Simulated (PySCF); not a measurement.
**Static response to an electric field**

Compound: C6H6F (charge +1).
Atom-mapped SMILES: `[F:1][C:2]1=[CH:3][CH+:4][CH2:5][CH:6]=[CH:7]1` (hydrogens: H8 on C3; H9 on C4; H10, H11 on C5; H12 on C6; H13 on C7)

Structure used (GFN2-xTB), in Å, numbered top down from 1:
```xyz
13
C6H6F angstrom
F      2.6941    0.5398    0.4739
C      1.4352    0.2882    0.2527
C      1.0060   -1.0510    0.2466
C     -0.3089   -1.3218    0.0136
C     -1.2778   -0.2564   -0.2288
C     -0.7574    1.1080   -0.2055
C      0.5599    1.3658    0.0291
H      1.7309   -1.8315    0.4275
H     -0.6612   -2.3440    0.0044
H     -2.1209   -0.3481    0.4783
H     -1.8102   -0.4405   -1.1786
H     -1.4490    1.9204   -0.3805
H      0.9550    2.3715    0.0494
```

Level: wB97X-D/def2-SVPD (PySCF), static field, nuclei fixed, core orbitals frozen in the response. The polarisability tensor in these axes (au):

```
x   79.67  2.58  7.55
y    2.58 69.73 -1.23
z    7.55 -1.23 40.28
```

What are the eigenvalues, a third of the trace, and Δα (Δα² = ½Σ(αi − αj)² over the three pairs)?

Principal values 38.79, 69.36 and 81.52 au; mean 63.23 au = 9.37 Å³ = 10.42 × 10⁻⁴⁰ C²·m²/J; Δα = 38.14 au (60 % of the mean).

What depolarisation ratio follows for Rayleigh scattering of linearly polarised light, taking the static tensor?

ρ = 3Δα²/(45ᾱ² + 4Δα²) = 4362.9/(179889 + 5817.1) = 0.0235.

Give the principal axes and the span of the nuclei along them.

Largest value along (0.97, 0.19, 0.17), where the nuclei span 4.82 Å; middle along (-0.18, 0.98, -0.09), 4.35 Å; least along (-0.18, 0.05, 0.98), 1.69 Å. The response follows the extents in order.

Traceless (Buckingham) quadrupole moment about the centre of nuclear charge: eigenvalues?

-13.46, 6.10, 7.36 D·Å. The values depend on the origin, since the species is charged. The electronic extent ⟨r²⟩ about the same centre is 650 bohr², a root-mean-square distance of 1.91 Å for the 50 electrons.

Sum over states: ᾱ = Σ f/ω², ω in Eh. What share falls to these 8 lowest TDDFT singlets (eV, f)? 4.47, 0.1106; 5.45, 0.0000; 5.82, 0.1500; 6.62, 0.0042; 7.32, 0.0000; 7.51, 0.5632; 7.88, 0.0054; 7.93, 0.0783.

They add up to 15.82 au, 25.0 % of the 63.23 au; the largest single term is 7.39 au, from the state at 7.51 eV. Terms in order: 4.10, 0.00, 3.27, 0.07, 0.00, 7.39, 0.06, 0.92 au. Higher excitations give the rest. The strengths listed sum to 0.912.

Isolated species at its GFN2-xTB geometry, gas phase.

These values come from a run that also computed excited states. On an Arm Neoverse V2 with one thread, shared host with 96 logical CPUs at a one-minute load of 29, this took 25 s wall and 0.78 GiB of memory at its peak.

Note: wB97X-D ran without an empirical dispersion term, which enters the total energy and its gradient alone.
